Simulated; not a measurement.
```yaml
crystal:
  periodic: [false, false, false]
  atoms:
    - {symbol: Zn, position_ang: [-0.614749, 3.379929, -1.096657]}
    - {symbol: Zn, position_ang: [0.091287, -2.611965, -0.457621]}
    - {symbol: Zn, position_ang: [-0.659081, 0.672580, -2.190010]}
    - {symbol: Zn, position_ang: [0.169191, 0.574145, 0.887824]}
    - {symbol: Zn, position_ang: [0.898305, -1.642052, 2.624346]}
    - {symbol: O, position_ang: [0.350161, -1.320350, 0.839259]}
    - {symbol: O, position_ang: [-0.331837, 1.586996, -0.567502]}
    - {symbol: Cl, position_ang: [-0.608007, 5.388038, -0.414216]}
    - {symbol: Cl, position_ang: [0.143392, -4.712253, -0.798249]}
    - {symbol: Cl, position_ang: [1.472114, -3.142067, 4.012089]}
    - {symbol: Cl, position_ang: [0.768007, 0.750970, 3.073976]}
    - {symbol: Cl, position_ang: [-0.562960, -1.498160, -2.565015]}
    - {symbol: Cl, position_ang: [-1.115813, 2.574199, -3.348234]}
basis:
  gaussian: {orbitals: def2-TZVP, initial_orbitals: start.molden}
hamiltonian: {xc: pbe0, dispersion: d4}
scf: {omitted_lower_state_checks: [starts]}
output: {forces: true, orbitals: {seedname: orbitals}}
```

The file start.molden holds the orbitals of an earlier run on this structure, at another level or in another basis.

```sh
$ dft run in.yaml --threads 6 --pin off --events-out ev --progress --plain --max-ram 7833MiB
```

**Question.** Does this run fit into the memory that it is given?

**Answer.** No. It has 524 basis functions, and the program plans for 9 GiB where 8 GiB are given.

Run time: the PBE0-D4/def2-TZVP single point behind this (13 atoms in its input) lasted 19 s of wall time on 6 threads of Intel Xeon at 2.5 GHz. The host was shared, and the program was a development build.
